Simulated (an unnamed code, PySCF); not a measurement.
This PySCF input computes a BLYP/def2-TZVPD energy:

```python
from pyscf import gto, scf, dft

mol = gto.M(
    atom='''
    Be   -0.00000000   -0.00000000   -1.30998949
    Be    0.00000000    0.00000000    1.30998949
    ''',
    basis='def2-tzvpd',
    charge=0,
    spin=0,
    verbose=4,
)

mf = dft.RKS(mol, xc='blyp').density_fit(auxbasis='def2-universal-jkfit')
mf.grids.level = 3
mf.conv_tol = 1e-9
mf.max_cycle = 100
mf.max_memory = 1500
mf.kernel()
if not mf.converged:
    mf = mf.newton()
    mf.kernel(mf.make_rdm1())
mf.analyze()
```

Problem. Write an input for the same energy in the unnamed code and say what it gives.

Solution. 
Unnamed-code input:
```yaml
crystal:
  periodic: [false, false, false]
  atoms:
    - {symbol: Be, position_ang: [-0.00000000, -0.00000000, -1.30998949]}
    - {symbol: Be, position_ang: [0.00000000, 0.00000000, 1.30998949]}
basis:
  gaussian:
    orbitals: def2-TZVPD
hamiltonian:
  xc: {name: BLYP}
output: {forces: true}
```
It gives -29.32794 Eh, and PySCF -29.32797 Eh, a difference of 0.03 mEh, from the treatment of integrals and grids.
